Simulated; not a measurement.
The numbers below are computed, except where a source is named.
All-electron atom: At74+ in [Ne] 3s1.

Code: a radial shooting solver on a logarithmic mesh with Libxc functionals. Model: scalar-relativistic Kohn-Sham, LB94 model potential, spin-polarised, spherical densities, finite nucleus; open shells are filled with parallel spins first (spin-orbit coupling, left out, can overturn this in heavy ions); Fermi nuclear charge, rms radius 5.5391 fm.

Energy parts (hartree):
kinetic: 18461.5500
electron-nucleus: -34784.7059
Hartree: 1037.9933
(The LB94 potential has no energy functional, so no total or exchange-correlation energy is given.)

Orbitals (lengths in bohr, moments of r in powers of bohr; r(90%) holds 90 % of the orbital's charge):
orbital,occ.,eigenvalue (hartree),r(90%),<r^2>
1s up,1,-3797.161,0.0280,0.0003238
1s down,1,-3796.855,0.0280,0.0003238
2s up,1,-891.1785,0.0985,0.004765
2s down,1,-891.1960,0.0986,0.004772
2p up,3,-797.2321,0.0940,0.004070
2p down,3,-797.2602,0.0941,0.004076
3s up,1,-369.0168,0.222,0.02649
3s down,0,-369.6101,0.221,0.02640
3p up,0,-341.7891,0.224,0.02646
3p down,0,-342.3953,0.224,0.02636
4s up,0,-199.9690,0.396,0.08908
4s down,0,-199.9836,0.396,0.08906

The highest occupied level is 3s up at -10041.5 eV. The configuration is held as typed, so some empty levels lie below it. Summed over all electrons, <r^2> = 0.06111 bohr^2, which gives a Langevin (diamagnetic) susceptibility term of -0.0484 x 10^-6 cm^3/mol. The electron density at the nucleus is 3.749e+06 e/bohr^3 (large components only). Spin moment in Bohr magnetons: 1.

Time and hardware: the run behind this took 0.09 s on one thread (processor not recorded).
